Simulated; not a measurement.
(HBe-mu-Me)2 (C2H8Be2). Charge 0, multiplicity 1. Geometry PBE0-D4/def2-TZVP.

| atom | x (Å) | y (Å) | z (Å) |
| --- | --- | --- | --- |
| Be1 | 0.5814 | 0.8443 | 0.0090 |
| Be2 | -0.3210 | -0.8646 | 0.4477 |
| C3 | 1.0443 | -0.7462 | -0.7587 |
| C4 | -1.1561 | 0.7549 | 0.5627 |
| H5 | 1.3821 | 1.9227 | 0.1173 |
| H6 | -0.6773 | -1.9776 | 1.1186 |
| H7 | 1.2670 | -0.0702 | -1.5997 |
| H8 | 1.9965 | -1.1657 | -0.4354 |
| H9 | 0.4745 | -1.5718 | -1.2143 |
| H10 | -1.2255 | 1.6301 | -0.1028 |
| H11 | -1.3477 | 1.1153 | 1.5729 |
| H12 | -2.0182 | 0.1287 | 0.2826 |

HSE06 is defined as in plane-wave codes, on full-range PBE exchange. Another isomer (singlet) lies 0.34 eV lower at PBE0-D4/def2-TZVP; other spin states weren't run for this one.

**Question.** Estimate the orbital energies around the gap (eV) with revPBE-D4/def2-TZVP, PBE0-D4/def2-SVP, PBE0-D4/def2-TZVP, r2SCAN0-D4/def2-TZVP, HSE06-D4/def2-TZVP.

**Answer.** 
```
orbital  revPBE-D4/def2-TZVP  PBE0-D4/def2-SVP  PBE0-D4/def2-TZVP  r2SCAN0-D4/def2-TZVP  HSE06-D4/def2-TZVP
HOMO−13              -269.32           -278.53            -278.24               -281.22             -277.81
HOMO−12              -269.32           -278.53            -278.24               -281.22             -277.81
HOMO−11              -104.06           -110.10            -109.73               -111.59             -109.30
HOMO−10              -104.05           -110.08            -109.71               -111.58             -109.28
 HOMO−9               -18.02            -20.28             -20.40                -20.99              -19.97
 HOMO−8               -17.60            -19.78             -19.93                -20.52              -19.51
 HOMO−7               -11.04            -12.66             -12.64                -12.90              -12.23
 HOMO−6               -10.76            -12.34             -12.31                -12.56              -11.90
 HOMO−5               -10.68            -12.31             -12.27                -12.53              -11.85
 HOMO−4               -10.14            -11.65             -11.66                -11.90              -11.25
 HOMO−3                -9.80            -11.45             -11.35                -11.58              -10.93
 HOMO−2                -7.18             -8.54              -8.48                 -8.64               -8.08
 HOMO−1                -6.92             -8.26              -8.30                 -8.50               -7.89
   HOMO                -6.61             -7.91              -7.96                 -8.15               -7.55
   LUMO                -1.53             -0.85              -0.79                 -0.55               -1.16
 LUMO+1                -0.36              0.62               0.24                  0.69               -0.07
 LUMO+2                -0.14              0.91               0.53                  0.89                0.18
 LUMO+3                 0.44              1.42               1.13                  1.59                0.77
 LUMO+4                 0.74              2.19               1.28                  1.88                1.00
 LUMO+5                 1.30              2.26               2.14                  2.46                1.77
```

Run times: 5 timed runs behind this (inputs of 12 atoms) took 0.6 to 1.6 s of wall time each (median 1.2 s), on 2 threads of Intel Xeon 6975P-C. Among them: PBE0-D4/def2-SVP single point, 0.6 s; revPBE-D4/def2-TZVP single point, 1.1 s; PBE0-D4/def2-TZVP single point, 1.3 s; r2SCAN0-D4/def2-TZVP single point, 1.6 s. Launch command: `dft run in.yaml --threads 2 --pin off --events-out ev --progress --plain --max-ram 4352MiB`. This isn't a like-for-like benchmark. The hosts were shared, and the program was a development build.
